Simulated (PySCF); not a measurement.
# Finite-field polarisability of Ru⁺ (ruthenium, charge +1)

[Kr] 4d7, high-spin 4F determinant. Calculation: PySCF 2.14, in aug-cc-pwCVDZ-PP with ECP28MDF (6s6p5d3f, 70 functions); a scalar-relativistic core potential. Frozen: 4s2 4p6. Energy changes in a uniform field (μhartree):

| axis | F (au) | HF | MP2 | CCSD | CCSD(T) |
| --- | --- | --- | --- | --- | --- |
| x | 0.004 | -100.339 | -107.825 | -107.805 | -110.065 |
| x | 0.008 | -401.588 | -431.628 | -431.566 | -440.651 |
| y | 0.004 | -100.339 | -107.825 | -107.805 | -110.065 |
| y | 0.008 | -401.588 | -431.628 | -431.566 | -440.651 |
| z | 0.004 | -100.358 | -107.853 | -107.837 | -110.102 |
| z | 0.008 | -401.896 | -432.091 | -432.068 | -441.213 |

(1) Derive α along x at CCSD(T) from the two fields.

(2) And the mean polarisability at each level?

A double-zeta set is small for polarisabilities.

Answers

(1) With ΔE = −αF²/2 − γF⁴/24, α = −(16 ΔE(F) − ΔE(2F))/(6F²) = 13.75 bohr³.

(2) HF 12.54, MP2 13.47, CCSD 13.47, CCSD(T) 13.75 bohr³.
